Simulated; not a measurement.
Ideal-gas functions of GeH5NSi, SMILES `[NH]1[SiH2][GeH2]1` at 400 K and 1 bar, from a frequency run at PBE0-D4/def2-TZVP.

Molar mass 119.74 g/mol, point group Cs (symmetry number 1), electronic degeneracy 1, moments of inertia 33.54, 135.737, 156.887 u Å². Harmonic wavenumbers (cm⁻¹, unscaled): 104, 396, 458, 476, 486, 589, 654, 660, 766, 864, 907, 962, 995, 2130, 2133, 2200, 2205, 3668.

Use S(trans) = R[1.5 ln M + 2.5 ln T − 1.1517]; rotational temperatures θ = 24.2544 K / I; S(rot) = R[ln(√π/σ · √(T³/θAθBθC)) + 1.5]; for each mode x = 1.438777 ν̃/T, S = R[x/(eˣ − 1) − ln(1 − e⁻ˣ)] and H = RT x/(eˣ − 1); 1 cm⁻¹ = 0.0119627 kJ/mol; R = 8.31446 J/(mol·K).

Q: By hand: the entropy, in J/(mol·K).

A: Translation 174.6. Rotation: θ = 0.7231, 0.1787, 0.1546 K, giving 108.2. Vibration, mode by mode: 16.54, 6.04, 5.04, 4.79, 4.65, 3.47, 2.89, 2.84, 2.10, 1.59, 1.40, 1.20, 1.09, 0.03, 0.03, 0.03, 0.03, 0.00, in all 53.8. Electronic 0.0. Sum 336.6 J/(mol·K).

Q: By hand: H − E and G − E in kJ/mol, counted from the electronic energy.

A: Zero-point energy ½ × 20653 × 0.0119627 = 123.5; thermal vibration 12.9; translation, rotation and pV give 4 RT = 13.3. H − E = 149.7 kJ/mol, and G − E = 149.7 − 400 × 336.6/1000 = 15.1 kJ/mol.

Vibration gives 16 % of the entropy, 16.5 J/(mol·K) of it from the mode under 150 cm⁻¹: soft modes count most, and the harmonic formula is weakest for them.

Wall-clock times of runs on this molecule (8 atoms): PBE0-D4/def2-TZVP relaxation, 22 s; PBE0-D4/def2-TZVP vibrational analysis, 1.8 min. They ran on 2 threads of Arm Neoverse V1. The hosts were shared, and the program was a development build.
